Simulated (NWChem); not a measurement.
System: BNH$_{3}$ClF$_{2}$; SMILES of its parts FB(F)Cl.N

Input file for NWChem:

```
start job
memory heap 200 mb stack 900 mb global 1100 mb
geometry units angstroms noautosym nocenter noautoz
  B      0.188141     0.330936    -0.000112
  F      0.719727     0.839951     1.145590
  F      0.718725     0.841119    -1.145798
  Cl     0.048591    -1.509555    -0.000955
  N     -1.381758     0.844990     0.001113
  H     -1.854475     0.525648    -0.845819
  H     -1.422219     1.866191     0.040908
  H     -1.874132     0.459903     0.808570
end
basis spherical
  * library def2-svp
end
dft
  xc b3lyp
  iterations 150
  mulliken
end
task dft energy
esp
  recalculate
  probe 0.07
  range 0.3
  factor 1.0
  spacing 0.02
end
task esp
```

NWChem printed, in part:

```
             Northwest Computational Chemistry Package (NWChem) 7.3.0
             --------------------------------------------------------

                             Geometry "geometry" -> ""
                             -------------------------

 Output coordinates in angstroms (scale by  1.889725989 to convert to a.u.)

  No.       Tag          Charge          X              Y              Z
 ---- ---------------- ---------- -------------- -------------- --------------
    1 B                    5.0000     0.18814100     0.33093600    -0.00011200
    2 F                    9.0000     0.71972700     0.83995100     1.14559000
    3 F                    9.0000     0.71872500     0.84111900    -1.14579800
    4 Cl                  17.0000     0.04859100    -1.50955500    -0.00095500
    5 N                    7.0000    -1.38175800     0.84499000     0.00111300
    6 H                    1.0000    -1.85447500     0.52564800    -0.84581900
    7 H                    1.0000    -1.42221900     1.86619100     0.04090800
    8 H                    1.0000    -1.87413200     0.45990300     0.80857000

 Effective nuclear repulsion energy (a.u.)     234.2015414338

                                 NWChem DFT Module
                                 -----------------

 Summary of "ao basis" -> "ao basis" (spherical)
 ------------------------------------------------------------------------------
       Tag                 Description            Shells   Functions and Types
 ---------------- ------------------------------  ------  ---------------------
 B                          def2-svp                 6       14   3s2p1d
 F                          def2-svp                 6       14   3s2p1d
 Cl                         def2-svp                 8       18   4s3p1d
 N                          def2-svp                 6       14   3s2p1d
 H                          def2-svp                 3        5   2s1p

            General Information
            -------------------
          SCF calculation type: DFT
          Wavefunction type:  closed shell.
          No. of atoms     :     8
          No. of electrons :    50
           Alpha electrons :    25
            Beta electrons :    25
          Charge           :     0
          Spin multiplicity:     1
          Use of symmetry is: off; symmetry adaption is: off
          Maximum number of iterations: 150
          AO basis - number of functions:    89
                     number of shells:    41
          Convergence on energy requested:  1.00D-06
          Convergence on density requested:  1.00D-05
          Convergence on gradient requested:  5.00D-04

              XC Information
              --------------
                         B3LYP Method XC Potential
                     Hartree-Fock (Exact) Exchange  0.200
                        Slater Exchange Functional  0.800 local
                    Becke 1988 Exchange Functional  0.720 non-local
              Lee-Yang-Parr Correlation Functional  0.810
                  VWN I RPA Correlation Functional  0.190 local

             Grid Information
             ----------------
          Grid used for XC integration:  medium
          Radial quadrature: Mura-Knowles
          Angular quadrature: Lebedev.
          Tag              B.-S. Rad. Rad. Pts. Rad. Cut. Ang. Pts.
          ---              ---------- --------- --------- ---------
          B                   0.85       49           8.0       434
          F                   0.50       49           9.0       434
          Cl                  1.00       88          10.0       590
          N                   0.65       49           8.0       434
          H                   0.35       45          10.0       434
          Grid pruning is: on
          Number of quadrature shells:   419
          Spatial weights used:  Erf1

      Superposition of Atomic Density Guess
      -------------------------------------

 Sum of atomic energies:        -738.15455521

      Non-variational initial energy
      ------------------------------

 Total energy =    -739.781626
 1-e energy   =   -1486.610819
 2-e energy   =     512.627652
 HOMO         =      -0.419512
 LUMO         =       0.089245

     ---------------------------------------------
      Total Density - Mulliken Population Analysis
     ---------------------------------------------

    Atom       Charge   Shell Charges
 -----------   ------   -------------------------------------------------------
    1 B    5     4.18   1.99  0.68  0.05  1.02  0.22  0.22
    2 F    9     9.44   1.99  1.15  0.74  3.53  2.03  0.00
    3 F    9     9.44   1.99  1.15  0.74  3.53  2.03  0.00
    4 Cl  17    17.44   2.00  1.99  1.22  0.71  5.94  2.19  3.37  0.01
    5 N    7     7.25   1.99  1.00  0.37  2.44  1.44  0.01
    6 H    1     0.75   0.58  0.13  0.04
    7 H    1     0.75   0.58  0.12  0.04
    8 H    1     0.75   0.58  0.13  0.04

   convergence    iter        energy       DeltaE   RMS-Dens  Diis-err
 ---------------- ----- ----------------- --------- --------- ---------
 d= 0,ls=0.0,diis     1   -741.0429379929 -9.75D+02  1.54D-02  9.28D-01
 d= 0,ls=0.0,diis     2   -741.0307559932  1.22D-02  7.29D-03  1.38D+00
 d= 0,ls=0.0,diis     3   -741.1459253706 -1.15D-01  1.03D-03  2.51D-02
 d= 0,ls=0.0,diis     4   -741.1476311274 -1.71D-03  4.46D-04  2.56D-03
 d= 0,ls=0.0,diis     5   -741.1479044095 -2.73D-04  8.27D-05  1.40D-04
  Resetting Diis
 d= 0,ls=0.0,diis     6   -741.1479209105 -1.65D-05  1.56D-05  2.19D-06
 d= 0,ls=0.0,diis     7   -741.1479210696 -1.59D-07  1.26D-05  7.39D-07
 d= 0,ls=0.0,diis     8   -741.1479210116  5.79D-08  7.06D-06  1.28D-06

         Total DFT energy =     -741.147921011646
      One electron energy =    -1490.864255536179
           Coulomb energy =      576.941649025564
    Exchange-Corr. energy =      -61.426855934812
 Nuclear repulsion energy =      234.201541433782

 Numeric. integr. density =       50.000008147372

                       DFT Final Molecular Orbital Analysis
                       ------------------------------------

 Vector   23  Occ=2.000000D+00  E=-3.352728D-01
              MO Center=  1.4D-01, -4.8D-01, -9.5D-04, r^2= 2.9D+00
   Bfn.  Coefficient  Atom+Function         Bfn.  Coefficient  Atom+Function
  ----- ------------  ---------------      ----- ------------  ---------------
    54      0.454051  4 Cl py                51      0.352857  4 Cl py
    19     -0.265482  2 F  py                33     -0.265991  3 F  py
    48      0.207132  4 Cl py                 5      0.193404  1 B  py
    64      0.181726  5 N  px                22      0.171775  2 F  py
    36      0.172131  3 F  py                63     -0.126883  5 N  s

 Vector   24  Occ=2.000000D+00  E=-2.868486D-01
              MO Center=  2.9D-02, -1.4D+00, -4.2D-04, r^2= 1.4D+00
   Bfn.  Coefficient  Atom+Function         Bfn.  Coefficient  Atom+Function
  ----- ------------  ---------------      ----- ------------  ---------------
    53      0.635026  4 Cl px                50      0.463649  4 Cl px
    47      0.271283  4 Cl px                63      0.116340  5 N  s
    80     -0.066645  7 H  s                 65      0.066258  5 N  py
     7      0.059630  1 B  px                62      0.058644  5 N  s
    64     -0.058781  5 N  px                33     -0.055952  3 F  py

 Vector   25  Occ=2.000000D+00  E=-2.815751D-01
              MO Center=  8.3D-02, -1.3D+00, -7.7D-04, r^2= 1.5D+00
   Bfn.  Coefficient  Atom+Function         Bfn.  Coefficient  Atom+Function
  ----- ------------  ---------------      ----- ------------  ---------------
    55      0.624808  4 Cl pz                52      0.464398  4 Cl pz
    49      0.270445  4 Cl pz                19     -0.126519  2 F  py
    33      0.126267  3 F  py                22      0.088903  2 F  py
    36     -0.088815  3 F  py                 9      0.071320  1 B  pz
    69     -0.036031  5 N  pz                18     -0.034363  2 F  px

 Vector   26  Occ=0.000000D+00  E=-2.616922D-03
              MO Center= -1.9D+00,  1.1D+00, -1.2D-03, r^2= 3.7D+00
   Bfn.  Coefficient  Atom+Function         Bfn.  Coefficient  Atom+Function
  ----- ------------  ---------------      ----- ------------  ---------------
    63      1.385194  5 N  s                 81     -0.810202  7 H  s
    76     -0.765162  6 H  s                 86     -0.759624  8 H  s
    67     -0.290725  5 N  px                62      0.253089  5 N  s
    64      0.176316  5 N  px                61      0.132723  5 N  s
     7     -0.126811  1 B  px                68      0.114547  5 N  py

 Vector   27  Occ=0.000000D+00  E= 6.280556D-02
              MO Center= -1.6D+00,  1.4D+00,  3.6D-02, r^2= 3.4D+00
   Bfn.  Coefficient  Atom+Function         Bfn.  Coefficient  Atom+Function
  ----- ------------  ---------------      ----- ------------  ---------------
    81      1.484798  7 H  s                 86     -0.789064  8 H  s
    76     -0.759306  6 H  s                 68     -0.725514  5 N  py
    65      0.355364  5 N  py                67     -0.257766  5 N  px
    80      0.198040  7 H  s                 64      0.133905  5 N  px
    85     -0.104887  8 H  s                 75     -0.102274  6 H  s

 Vector   28  Occ=0.000000D+00  E= 6.627921D-02
              MO Center= -2.0D+00,  4.3D-01, -3.4D-02, r^2= 3.2D+00
   Bfn.  Coefficient  Atom+Function         Bfn.  Coefficient  Atom+Function
  ----- ------------  ---------------      ----- ------------  ---------------
    76      1.333464  6 H  s                 86     -1.319563  8 H  s
    69      0.763713  5 N  pz                66     -0.387317  5 N  pz
    75      0.169791  6 H  s                 85     -0.169400  8 H  s
     9      0.092292  1 B  pz                52      0.038654  4 Cl pz
     6     -0.038151  1 B  pz                55      0.034821  4 Cl pz

     ---------------------------------------------
      Total Density - Mulliken Population Analysis
     ---------------------------------------------

    Atom       Charge   Shell Charges
 -----------   ------   -------------------------------------------------------
    1 B    5     4.86   1.98  0.71 -0.02  1.52  0.39  0.27
    2 F    9     9.17   1.99  1.13  0.73  3.38  1.94  0.01
    3 F    9     9.17   1.99  1.13  0.73  3.38  1.94  0.01
    4 Cl  17    17.27   2.00  1.98  1.26  0.68  5.93  2.17  3.23  0.02
    5 N    7     7.00   1.99  1.02  0.31  2.49  1.18  0.01
    6 H    1     0.84   0.70  0.10  0.05
    7 H    1     0.84   0.70  0.10  0.05
    8 H    1     0.84   0.70  0.10  0.05

     -------------------------------------------
      Total Density - Lowdin Population Analysis
     -------------------------------------------

    Atom       Charge   Shell Charges
 -----------   ------   -------------------------------------------------------
    1 B    5     5.47   1.96  0.48  0.23  1.40  0.77  0.63
    2 F    9     9.04   1.98  0.99  0.72  3.23  2.12  0.01
    3 F    9     9.04   1.98  0.99  0.72  3.23  2.12  0.01
    4 Cl  17    16.99   2.00  1.95  1.03  0.76  5.82  2.29  3.12  0.02
    5 N    7     6.80   1.97  0.69  0.38  2.22  1.51  0.04
    6 H    1     0.89   0.58  0.19  0.11
    7 H    1     0.89   0.59  0.19  0.11
    8 H    1     0.89   0.58  0.19  0.11

     Multipole analysis of the density
     ---------------------------------

     L   x y z        total         alpha         beta         nuclear
     -   - - -        -----         -----         ----         -------
     0   0 0 0     -0.000000    -25.000000    -25.000000     50.000000

     1   1 0 0     -2.304354     -1.047947     -1.047947     -0.208459
     1   0 1 0      1.055935      0.633275      0.633275     -0.210616
     1   0 0 1      0.000812      0.007225      0.007225     -0.013638

     2   2 0 0    -20.455786    -67.127836    -67.127836    113.799886
     2   1 1 0     -3.994465      2.855641      2.855641     -9.705747
     2   1 0 1     -0.001286      0.013054      0.013054     -0.027393
     2   0 2 0    -25.582386   -121.658628   -121.658628    217.734869
     2   0 1 1      0.003606     -0.035499     -0.035499      0.074605
     2   0 0 2    -27.052397    -58.160857    -58.160857     89.269317

                     NWChem Electrostatic Potential Fit Module
                     -----------------------------------------

 Atom parameters

 Number of atoms is                                    8
 Number of basis functions is                         89

 Grid parameters

 Maximum number of grid points is                  33955
 Number of grid points is                          33954
 Grid range                                     0.300000 nm
 Grid spacing                                   0.020000 nm
 Probe radius                                   0.070000 nm
 Atom radius factor                             1.000000

 Atomic radii

    1    0.100000
    5    0.158000
    7    0.140000
    9    0.128000
   17    0.169000
 FASTESP  F
  using M.O. file = ./job.movecs

    Atom              Coordinates                           Charge

                                                  ESP

    1 B     0.018814    0.033094   -0.000011    0.672776
    2 F     0.071973    0.083995    0.114559   -0.364515
    3 F     0.071873    0.084112   -0.114580   -0.363865
    4 Cl    0.004859   -0.150956   -0.000096   -0.347533
    5 N    -0.138176    0.084499    0.000111   -0.383799
    6 H    -0.185448    0.052565   -0.084582    0.253356
    7 H    -0.142222    0.186619    0.004091    0.281139
    8 H    -0.187413    0.045990    0.080857    0.252441
                                            ------------
                                                0.000000

 Dipole moment                                  2.567885

 Quadrupole moment Qxx                          7.254603
                   Qyy                         -5.551481
                   Qzz                         -1.703123

 RMS deviation kJ/mol                           0.054050

 RRMS %                                         9.849643
```

Level: B3LYP/def2-SVP. Coordinates come from a PBE0/def2-SVP optimisation.
